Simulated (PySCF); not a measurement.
Ga2(mu-Cl)2(H)4 (Cl₂Ga₂H₄), SMILES [Cl][GaH2].[Cl][GaH2] (of the two monomers; the molecule is their bridged dimer), neutral, multiplicity 1. Atoms are numbered in the order given.

```xyz
8

Ga     0.0000    -1.7055     0.0029
Ga     0.0000     1.7055     0.0029
Cl     1.6901     0.0000    -0.0061
H      0.0000    -2.3221    -1.4249
H      0.0000    -2.3062     1.4376
Cl    -1.6901     0.0000    -0.0061
H      0.0000     2.3221    -1.4249
H      0.0000     2.3062     1.4376
```
Charge 0, spin multiplicity 1.

Geometry optimised at B3LYP-D3(BJ)/def2-SVP. The isomer is the one that the SMILES or the coordinates give; other isomers of the formula were not compared.

Two levels are set side by side: PBE/pcSseg-1 (PySCF) and HF/pcSseg-1 (PySCF). GIAO shifts against HCl (³⁵Cl), TMS (¹H) at the same level; non-relativistic, no solvent, atoms listed together averaged. Without spin–orbit terms, shifts of atoms bonded to Cl or Br come out too high at both levels. Differences are taken from unrounded values.

```
quantity                          HF   PBE  PBE minus HF
-----------------------------  -----  ----  ------------
δ(³⁵Cl) of Cl3, Cl6 (ppm)      -63.7  27.2          90.9
δ(¹H) of H4, H5, H7, H8 (ppm)   5.00  5.99          0.99
```

Rough cost on one machine, each run with all the roots and properties that it gave: HF against PBE within a factor of 2.
